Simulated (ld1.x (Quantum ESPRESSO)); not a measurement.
## Building the PAW potential for ytterbium (PBE, scalar-relativistic).

ld1.x (Quantum ESPRESSO) 7.5 input, shortened:

```
&input
   title='Yb', zed=70., rel=1, dft='PBE', iswitch=3,
   config='[Xe] 4f14 5d0 6s1 6p0'
 /
 &inputp
   pseudotype=3, lpaw=.true., tm=.true., lloc=-1, rcloc=2.60,
   nlcc=.true., new_core_ps=.true., rcore=0.85,
   which_augfun='PSQ', rmatch_augfun_nc=.true.
 /
8
5S  1  0   2.00   0.00  1.55  1.90  0.0
6S  2  0   1.00   0.00  1.55  1.90  0.0
5P  2  1   6.00   0.00  2.30  2.65  0.0
6P  3  1   0.00   0.00  2.30  2.65  0.0
5D  3  2   0.00   0.00  2.80  2.95  0.0
5D  3  2   0.00   2.65  2.80  2.95  0.0
4F  4  3  14.00   0.00  0.70  0.85  0.0
4F  4  3   0.00  -0.10  0.70  0.85  0.0
 &test
   configts(1)='4f14 5s2 5p6 5d0 6s1 6p0'
 /
```

All-electron outer shells of the reference configuration (PBE, scalar-relativistic, ld1.x):

```
shell  level (eV)  outermost node (bohr)  outermost maximum (bohr)
   4p     -344.95                   0.26                      0.48
   4d     -184.64                   0.24                      0.49
   5s      -61.73                   0.58                      1.07
   5p      -34.22                   0.62                      1.24
   4f       -9.74                      –                      0.49
   6s       -9.28                   1.46                      3.05
   5d       -6.46                   0.70                      1.97
   6p       -5.53                   1.78                      4.06
```

(1) Does the generator finish with these settings?

Results:

(1) No. ld1.x (Quantum ESPRESSO) 7.5 stopped with "new_paw_hamiltonian: negative rho": the spherical valence density built from the smooth waves and the augmentation charge turned negative at some radius.

Run time: the calculation behind this lasted 0.23 s of wall time on one thread (processor not recorded).
